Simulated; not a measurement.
Reactions of `NC(F)(F)S`.

Gas-phase electronic energies from the program, PBE0-D4/def2-TZVP geometries. CBS: MP2 limit from def2 TZ/QZ plus the TZ coupled-cluster correction, frozen cores. This one scheme is used for every species, atoms too. Functionals use def2-TZVPP. Open shells (•) are unrestricted, without spin–orbit coupling. Spin–orbit coupling would lower the free atoms: a little for C, F, S. One conformer a species, not always the lowest.

```tsv
reaction	r2SCAN-D4 (eV)	HF/CBS(def2) (eV)	CCSD(T)/CBS(def2) (eV)
`NC(F)(F)S` + H–F → `FC(F)(F)S` + NH₃	0.01	-0.06	0.13
`NC(F)(F)S` + SiH₄ → `NC(F)([SiH3])S` + H–F	-0.11	0.11	-0.33
`NC(F)(F)S` + `C=N` → `C=NC(N)(F)F` + H₂S	-0.43	-0.55	-0.44
`NC(F)(F)S` → C• + 2 F• + 3 H• + N• + S•	29.28	18.86	29.13
`NC(F)(F)S` + H₂ → `NC(F)S` + H–F	-0.44	-0.63	-0.66
`NC(F)(F)S` → `F[C]F` + `NS`	3.32	2.69	3.10
`NC(F)(F)S` + H₂O → `NC(O)(F)F` + H₂S	-0.39	-0.64	-0.33
```

Largest T1 diagnostic: 0.017, for `F[C]F`.

Wall times of runs on species here: PBE0-D4/def2-TZVP vibrational analysis (14 runs), 0.15 s to 2.3 min each. They ran on 2 to 4 threads of various AMD EPYC and Arm Neoverse processors (where recorded). Some shared hosts; development build.
